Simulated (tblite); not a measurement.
C4H12F2OSi2.
Geometry (GFN2-xTB, Å), atoms numbered from 1 in this order:
```
atom  x, y, z in Å
C1    -1.8968    1.8423    0.4143
C2    -1.6410    0.3440    0.4333
O3    -0.3747    0.0994   -0.1395
C4     0.2004   -1.1840    0.1044
C5    -0.4713   -2.2951   -0.6904
Si6    2.0228   -0.8209   -0.3800
Si7    2.0662    1.4447   -0.0272
F8     3.5969    1.9515   -0.0638
F9     1.7137    1.8180    1.4962
H10   -1.8883    2.2056   -0.6095
H11   -2.8618    2.0608    0.8633
H12   -1.1168    2.3527    0.9724
H13   -1.6547   -0.0304    1.4682
H14   -2.4222   -0.1830   -0.1336
H15    0.1074   -1.4149    1.1776
H16   -1.4910   -2.4748   -0.3521
H17   -0.4961   -2.0312   -1.7449
H18    0.0967   -3.2142   -0.5748
H19    2.2260   -1.1845   -1.7908
H20    2.9166   -1.7086    0.3853
H21    1.3588    2.4395   -0.8089
```

Computed values, GFN2-xTB/tblite, gas phase, harmonic and unscaled. The method is semi-empirical: single wavenumbers can be off by several per cent or more. Modes of hydrogen on silicon can be 10 to 20 % off. One conformer, not necessarily the lowest.

Harmonic wavenumbers (cm⁻¹): 30.4, 39.8, 59.2, 63.8, 105.3, 132.8, 164.8, 185.2, 206.1, 226.9, 244.8, 253.3, 337.3, 367.1, 421.5, 457.0, 476.6, 560.5, 642.2, 661.9, 702.3, 721.6, 794.5, 813.3, 827.3, 840.4, 882.4, 963.8, 1004.8, 1076.4, 1098.4, 1104.6, 1131.5, 1150.1, 1247.4, 1255.7, 1315.1, 1346.8, 1400.9, 1401.9, 1475.8, 1488.3, 1493.2, 1495.7, 1504.4, 2171.0, 2200.0, 2351.9, 2830.5, 2857.1, 2887.7, 3007.9, 3039.1, 3042.3, 3046.0, 3050.2, 3054.3.

A = 1396, B = 830.0, C = 568.6 MHz; mass 170.039 u (most abundant isotopes); point group C1, symmetry number 1.

Q: What is the zero-point energy?

A: ½Σν̃ = 33856 cm⁻¹ = 96.80 kcal/mol.

Q: Entropy at 350 K, 1 bar (ideal gas, RRHO, classical rotation)?

A: Translation 42.12, rotation 31.05, vibration 53.53: S = 126.7 cal/(mol K).

Q: And Cp and H(350 K) − H(0)?

A: Cp = 54.25 cal/(mol K), of which vibrations give 46.30 (their classical limit is 57 R = 113.3); H(350 K) − H(0) = 11.83 kcal/mol without the zero-point energy, 9.05 from vibrations.

Q: What must be added to the electronic energy to get the Gibbs energy at 350 K and 1 bar?

A: ZPE + [H(350 K) − H(0)] − T·S = 96.80 + 11.83 − 44.35 = 64.28 kcal/mol.

Q: How do the functions run with temperature in this model?

A: 
```csv
T (K),S (cal/(mol K)),Cp (cal/(mol K)),H − H(0) (kcal/mol),G − H(0) (kcal/mol),ln q(vib)
50,64.9,17.5,0.62,-2.63,1.39
100,79.6,25.6,1.71,-6.26,3.68
298.15,118.4,48.8,9.15,-26.16,11.97
373.15,130.2,56.6,13.11,-35.49,14.79
500,148.4,67.8,21.02,-53.19,19.28
750,179.1,83.5,40.08,-94.26,27.37
1000,204.7,93.9,62.35,-142.32,34.60
```

q(vib) and H(0) count from the zero-point level.

Q: Blend soft modes into free rotors: weight 1/[1 + (100 cm⁻¹/ν̃)⁴] for the oscillator and the rest for a rotor with moment μB/(μ + B), μ = h/(8π²ν), B = 10⁻⁴⁴ kg m². What vibrational entropy results?

A: 47.39 cal/(mol K) in place of 53.53, which changes −T·S at 350 K by +2.15 kcal/mol.

Hindered rotation and anharmonicity are outside this model. Other conformers, if any are populated, would add a mixing term that is left out. The structure is chiral; the term R ln 2 for an equal mix with its mirror image is left out.

The GFN2-xTB harmonic vibrations run behind this (21 atoms in its input) needed 0.92 s (wall time) on one thread of Arm Neoverse V2. The host was shared, so the time is rough.
